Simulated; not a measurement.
Species: Th3+. Configuration: [Rn] 7d1 (not the ground configuration). Method: scalar-relativistic Kohn-Sham, LDA (Slater exchange, Perdew-Wang correlation), spin-polarised, spherical densities, finite nucleus; open shells are filled with parallel spins first (spin-orbit coupling, left out, can overturn this in heavy ions); Fermi nuclear charge, rms radius 5.7848 fm; computed with a radial shooting solver on a logarithmic mesh with Libxc functionals.

Unscreened Slater integrals over Kohn-Sham orbitals (eV). They are taken over the spin-up orbitals.

| integral | value |
|---|---|
| F0(7d,7d) | 4.5975 |
| F2(7d,7d) | 2.5393 |
| F4(7d,7d) | 1.7744 |
| F0(7d,6p) | 5.8950 |
| F2(7d,6p) | 1.4142 |
| G1(7d,6p) | 0.79283 |
| G3(7d,6p) | 0.57108 |
| F0(7d,6s) | 6.0029 |
| G2(7d,6s) | 0.57307 |
| F0(7d,5d) | 6.1985 |
| F2(7d,5d) | 0.74877 |
| F4(7d,5d) | 0.31148 |
| G0(7d,5d) | 0.13187 |
| G2(7d,5d) | 0.18060 |
| G4(7d,5d) | 0.15803 |
| F0(6p,6p) | 13.483 |
| F2(6p,6p) | 7.4227 |
| F0(6p,6s) | 14.566 |
| G1(6p,6s) | 9.2244 |
| F0(6p,5d) | 16.319 |
| F2(6p,5d) | 5.6272 |
| G1(6p,5d) | 1.7451 |
| G3(6p,5d) | 1.6587 |
| F0(6s,6s) | 16.118 |
| F0(6s,5d) | 18.888 |
| G2(6s,5d) | 3.4036 |
| F0(5d,5d) | 26.359 |
| F2(5d,5d) | 13.983 |
| F4(5d,5d) | 9.5112 |

Derived for the open shells (J is the average intra-shell exchange parameter used in DFT+U). 7d: Racah B = F2/49 - 5 F4/441 = 0.03171 eV, C = 35 F4/441 = 0.1408 eV, C/B = 4.44, F4/F2 = 0.699, J = (F2 + F4)/14 = 0.3081 eV.

The run behind this took 0.33 s (wall time) on one thread (processor not recorded).
